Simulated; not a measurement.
C₁₅H₁₅Br₃MoN₃⁺, that is mer-MoBr3(py)3 with one electron fewer, relaxed as a triplet with UKS r2SCAN-D4/def2-SVP, starting from the r2SCAN-D4/def2-SVP geometry of the neutral quartet. Force threshold 0.03 eV/Å.

In the def2 sets Mo takes a core potential; there is no spin–orbit coupling. Single mean-field runs in def2-SVP are fitted with def2-universal-jkfit. The name describes the quartet; other states may take another shape.

Start:

```tsv
atom	x (Å)	y (Å)	z (Å)
Mo1	0.707	-0.842	-0.130
Br2	0.229	-0.672	-2.661
Br3	1.006	-0.801	2.433
Br4	2.326	-2.770	-0.427
N5	-0.710	0.846	0.128
C6	-1.642	0.825	1.107
C7	-2.554	1.860	1.293
C8	-2.498	2.975	0.453
C9	-1.528	3.003	-0.552
C10	-0.663	1.921	-0.689
H11	-1.623	-0.049	1.764
H12	-3.291	1.786	2.096
H13	-3.196	3.807	0.580
H14	-1.440	3.849	-1.237
H15	0.085	1.882	-1.485
N16	-0.973	-2.236	0.106
C17	-2.138	-2.054	-0.551
C18	-3.220	-2.918	-0.406
C19	-3.095	-4.022	0.442
C20	-1.887	-4.215	1.113
C21	-0.851	-3.305	0.924
H22	-2.174	-1.196	-1.228
H23	-4.140	-2.725	-0.962
H24	-3.925	-4.722	0.572
H25	-1.735	-5.066	1.781
H26	0.114	-3.411	1.425
N27	2.336	0.612	-0.356
C28	2.472	1.654	0.491
C29	3.492	2.593	0.361
C30	4.415	2.450	-0.677
C31	4.279	1.367	-1.547
C32	3.230	0.471	-1.359
H33	1.745	1.704	1.307
H34	3.558	3.417	1.075
H35	5.231	3.168	-0.802
H36	4.979	1.205	-2.371
H37	3.079	-0.392	-2.012
```

Estimate the energy that the relaxation releases and the steps that it takes.

0.19 eV, in 8 steps; 68 s on 2 threads of AMD EPYC 7R13 on a shared host and a share (18 GiB) of an NVIDIA H100 80GB HBM3. No frequencies were taken in this run, so the end may be a saddle point.

Does the start keep its bonding and symmetry?

By distances, no bond broke or formed. The bond that changes most is Mo1–Br4, from 2.54 to 2.44 Å (atoms count from 1). Point group C2 at the start, C2 at the end, both within 0.05 Å.

Predict the relaxed structure.


Cartesian coordinates in Å:
```
Mo 0.728 -0.868 -0.133
Br 0.149 -0.566 -2.529
Br 0.897 -0.682 2.338
Br 2.283 -2.720 -0.416
N -0.733 0.873 0.133
C -1.750 0.793 1.018
C -2.664 1.826 1.200
C -2.517 3.000 0.458
C -1.460 3.088 -0.449
C -0.598 2.005 -0.590
H -1.816 -0.126 1.605
H -3.472 1.705 1.925
H -3.215 3.832 0.585
H -1.300 3.982 -1.056
H 0.220 2.028 -1.314
N -0.959 -2.270 0.119
C -2.131 -2.097 -0.535
C -3.207 -2.965 -0.382
C -3.078 -4.063 0.471
C -1.869 -4.245 1.145
C -0.838 -3.333 0.949
H -2.190 -1.239 -1.209
H -4.128 -2.778 -0.938
H -3.904 -4.766 0.605
H -1.713 -5.088 1.822
H 0.119 -3.444 1.463
N 2.365 0.595 -0.375
C 2.510 1.644 0.466
C 3.530 2.580 0.324
C 4.446 2.433 -0.719
C 4.299 1.349 -1.588
C 3.251 0.457 -1.389
H 1.788 1.718 1.283
H 3.601 3.406 1.035
H 5.262 3.148 -0.851
H 4.989 1.186 -2.418
H 3.106 -0.399 -2.051
```
Bond lengths: 12 × C–C 1.39 to 1.40 Å; 6 × C–N 1.35 Å; 3 × Br–Mo 2.44 to 2.48 Å; 3 × Mo–N 2.21 to 2.29 Å; 15 × C–H 1.09 Å.
